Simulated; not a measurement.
Two members of one family (GaF3 adduct), computed with an electronic-structure code in the gas phase; def2 core potentials for Te, no spin–orbit coupling. The two geometries come from different levels. Binding counts from free atoms in the multiplicity of their measured ground term, without zero-point energy. A dash marks a value that wasn't run or was left out as unsound. The structures are stationary points that may keep the symmetry of their start. Remarks come from the PBE and PBE0 runs and from stability tests at other levels; not every state was tested. HOMO above LUMO (over both spins in singlets and doublets, within one spin in higher multiplets; at PBE or PBE0), or a gap under 0.15 eV within one spin, warns that the state may not be the lowest or that an electron is smeared out.

First: Ga(TeMe2)F3 (singlet, charge 0, PBE-D4/def2-SVP geometry).

Cartesian coordinates in Å:
```
Ga -1.604 -0.657 -1.024
Te 0.726 -1.201 0.269
C 0.064 0.067 1.903
C 1.584 0.444 -0.862
H -0.525 0.875 1.432
H 0.945 0.443 2.453
H -0.574 -0.551 2.560
H 0.802 1.224 -0.892
H 2.512 0.784 -0.371
H 1.788 0.063 -1.880
F -2.902 -1.550 -0.211
F -1.251 -1.044 -2.720
F -1.566 1.104 -0.656
```

```tsv
level	HOMO (eV)	LUMO (eV)	gap (eV)	vertical triplet (eV)	binding per atom (eV)
PBE-D4/def2-SVP	-6.82	-2.37	4.46	–	3.77
PBE-D4/def2-TZVP	-6.96	-2.54	4.41	4.35	3.74
r2SCAN-D4/def2-TZVP	-7.25	-2.37	4.88	4.43	3.68
PBE0-D4/def2-SVP	-8.10	-1.58	6.52	–	3.67
PBE0-D4/def2-TZVP	-8.15	-1.74	6.42	4.57	3.65
```

Remarks: gap within one spin near zero at PBE or PBE0 (triplet).

Second: Ga(py)F3 (singlet, charge 0, r2SCAN-D4/def2-SVP geometry).

```xyz
15

Ga   -0.857    1.985   -1.386
N    -0.178    0.422   -0.295
C     0.255    0.627    0.961
C     0.706   -0.428    1.748
C     0.715   -1.716    1.204
C     0.284   -1.909   -0.111
C    -0.154   -0.807   -0.840
H     0.236    1.667    1.303
H     1.050   -0.237    2.767
H     1.063   -2.564    1.801
H     0.289   -2.898   -0.573
H    -0.487   -0.870   -1.880
F     0.063    3.263   -0.597
F    -2.591    2.059   -1.119
F    -0.393    1.406   -2.984
```

Task: Estimate the same table for the second.

Result: 
| level | HOMO (eV) | LUMO (eV) | gap (eV) | vertical triplet (eV) | binding per atom (eV) |
| --- | --- | --- | --- | --- | --- |
| PBE-D4/def2-SVP | -7.51 | -3.35 | 4.16 | – | 4.92 |
| PBE-D4/def2-TZVP | -7.94 | -3.43 | 4.51 | 4.27 | 4.84 |
| r2SCAN-D4/def2-TZVP | -8.22 | -3.31 | 4.91 | 4.14 | 4.70 |
| PBE0-D4/def2-SVP | -9.07 | -2.51 | 6.57 | – | 4.78 |
| PBE0-D4/def2-TZVP | -9.03 | -2.55 | 6.49 | 4.22 | 4.71 |

Wall times: PBE-D4/def2-SVP single point (2 runs, 13 to 15 atoms), 1.9 to 2.7 s each; PBE0-D4/def2-SVP single point (2 runs, 13 to 15 atoms), 3.6 to 3.9 s each; PBE-D4/def2-TZVP single point (5 runs, 13 to 15 atoms), 4 to 21 s each; PBE-D4/def2-SVP relaxation (13 atoms), 12 s; r2SCAN-D4/def2-TZVP single point (4 runs, 13 to 15 atoms), 9 to 32 s each; r2SCAN-D4/def2-SVP relaxation (15 atoms), 19 s; PBE0-D4/def2-TZVP single point (6 runs, 13 to 15 atoms), 8.5 to 99 s each. They ran on 4 threads of Arm Neoverse V1 or Arm Neoverse V2. Launch command of the longest: `dft run in.yaml --threads 4 --pin off --events-out ev --progress --plain --max-ram 8704MiB`. Each time covers all that its run computed. The hosts were shared, so the times are rough. The program was a development build.
